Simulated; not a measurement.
Species: Cf3+. Configuration: [Xe] 4f14 5d10 5f10 6s1 6p6 (not the ground configuration). All-electron calculation, scalar-relativistic Kohn-Sham, PBE, spin-polarised, spherical densities, finite nucleus; open shells are filled with parallel spins first (spin-orbit coupling, left out, can overturn this in heavy ions); Fermi nuclear charge, rms radius 5.84 fm (estimated from 0.836 A^(1/3) + 0.57 fm). Program: a radial shooting solver on a logarithmic mesh with Libxc functionals.

Normalised radial functions P(r) = r R(r), r in bohr:

```
   r/bohr * 5d up, o 6p up (the largest magnitude, 1.31, reaches the edge; | marks zero, & curves that meet)
 0.001236                             &
 0.001649                             &
 0.002217                             &
 0.002957                             &
 0.003976                             *o
 0.005303                             *o
  0.00713                             *o
 0.009509                             * o
  0.01278                             |*o
  0.01705                             |* o
  0.02293                             | * o
  0.03082                             |   &
  0.04111                             | o   *
  0.05527                             o        *
  0.07372                          o  |          *
  0.09911                        o    |         *
   0.1322                          o  |  *
   0.1777                     *       |  o
    0.237              *              |      o
   0.3187                   *         |  o
   0.4251                       o     |     *
   0.5715                   o         |                      *
   0.7622                           o |                          *
    1.025                             |            o    *
    1.378                             |       *          o
    1.838                             | *             o
    2.471                             *       o
    3.295                             *  o
     4.43                             &
```

5d up: eigenvalue -156.45 eV, 2 radial nodes at r = 0.143, 0.385 bohr, <r> = 0.774 bohr, 90 % of the charge inside 1.12 bohr. 6p up: eigenvalue -52.390 eV, 4 radial nodes at r = 0.0546, 0.155, 0.353, 0.788 bohr, <r> = 1.59 bohr, 90 % of the charge inside 2.28 bohr.

Cost: the run behind this needed 0.44 s of wall time on one thread (processor not recorded).
